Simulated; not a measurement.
Ds I, 110 electrons, occupied as [Rn] 5f14 6d9 7s1 (a chosen configuration; the ground configuration is not known). Method: scalar-relativistic Kohn-Sham, PBE, spin-polarised, spherical densities, finite nucleus; open shells are filled with parallel spins first (spin-orbit coupling, left out, can overturn this in heavy ions); Fermi nuclear charge, rms radius 6.05 fm (estimated from 0.836 A^(1/3) + 0.57 fm); hard spherical wall at 2.5 bohr; computed with a radial shooting solver on a logarithmic mesh with Libxc functionals.

Normalised radial functions P(r) = r R(r), r in bohr:

r          5f down  6d down
0.0005231   0.0000   0.0000
0.0007867   0.0000   0.0000
0.001192    0.0000   0.0000
0.001793    0.0000   0.0001
0.002697    0.0000   0.0004
0.004055    0.0000   0.0011
0.006148    0.0001   0.0031
0.009245    0.0004   0.0086
0.0139      0.0016   0.0225
0.02091     0.0064   0.0548
0.03144     0.0240   0.1176
0.04766     0.0810   0.2073
0.07167     0.2253   0.2465
0.1078      0.4867   0.0910
0.1621      0.7127  -0.2408
0.2457      0.4640  -0.2725
0.3695     -0.4306   0.2613
0.5556     -1.2089   0.4540
0.8355     -1.0984  -0.2802
1.267      -0.5226  -0.9763
1.905      -0.1404  -0.7516

5f down: eigenvalue -20.163 eV, 1 radial node at r = 0.311 bohr, <r> = 0.763 bohr, 90 % of the charge inside 1.17 bohr. 6d down: eigenvalue 30.483 eV, 3 radial nodes at r = 0.121, 0.310, 0.738 bohr, <r> = 1.44 bohr, 90 % of the charge inside 1.95 bohr.

The run behind this took 0.35 s of wall time on one thread (processor not recorded).
